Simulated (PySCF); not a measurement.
## One molecule, a ladder of functionals, a line

Molecule: SMILES O=CC[SiH2]Br, C₂H₅BrOSi.

Cartesian coordinates in Å; atom numbers follow the order of the lines, from 1:
```xyz
10

O    -0.5452    0.2808   -1.0287
C    -0.5262   -0.6792   -1.7567
C     0.7319   -1.2032   -2.3795
Si    2.2130   -0.1373   -1.8885
Br    3.9984   -1.0616   -2.8686
H    -1.4719   -1.2281   -1.9976
H     0.6189   -1.2436   -3.4776
H     0.8867   -2.2531   -2.0718
H     2.0839    1.2513   -2.4018
H     2.4487   -0.1602   -0.4220
```

GIAO shieldings (ppm, equivalent atoms averaged) in PySCF 2.14 on the PBE0-D3(BJ)/def2-SVP geometry, basis pcSseg-2, gas phase, non-relativistic:

```tsv
functional	exact exchange (%)	σ(C2)	σ(C3)	σ(Si4)	σ(Br5)
BLYP	0	-36.2	131.3	324.5	2695.8
BP86	0	-31.5	136.6	335.6	2722.6
PBE	0	-32.2	136.3	337.6	2723.8
B3LYP	20	-33.2	137.9	339.8	2733.0
mPW1PW91	25	-28.8	143.7	354.4	2763.2
BHandHLYP	50	-27.9	146.1	362.3	2778.8
HF	100	-15.9	158.5	402.7	2845.1
```

Task: Fit each shielding as a line in the percentage of exact exchange.

Result: σ(C2) = -34.1 + 0.17 x (rms 2.0 ppm); σ(C3) = 134.9 + 0.24 x (rms 2.1 ppm); σ(Si4) = 331.7 + 0.69 x (rms 5.1 ppm); σ(Br5) = 2715.3 + 1.31 x (rms 10.8 ppm). The functionals also differ in their semilocal parts, which the line can't hold; Hartree–Fock has no correlation at all.

Task: What does the line predict for PBE0 (25 %), and what does the run give?

Result: σ(C2): -29.9 predicted, -28.2 computed; σ(C3): 140.9 predicted, 144.1 computed; σ(Si4): 348.9 predicted, 356.0 computed; σ(Br5): 2748.1 predicted, 2766.4 computed ppm.

Timing: 8 timed runs behind this (inputs of 10 atoms) took 26 to 67 s of wall time each (median 44 s), on one thread of Arm Neoverse V1 or Arm Neoverse V2. For example: HF/pcSseg-2 NMR shielding, 26 s; B3LYP/pcSseg-2 NMR shielding, 40 s; BLYP/pcSseg-2 NMR shielding, 43 s; PBE/pcSseg-2 NMR shielding, 44 s; mPW1PW91/pcSseg-2 NMR shielding, 67 s; PBE0/pcSseg-2 NMR shielding, 67 s. Each time covers all that its run computed. The hosts were shared with other jobs, which can slow a run.
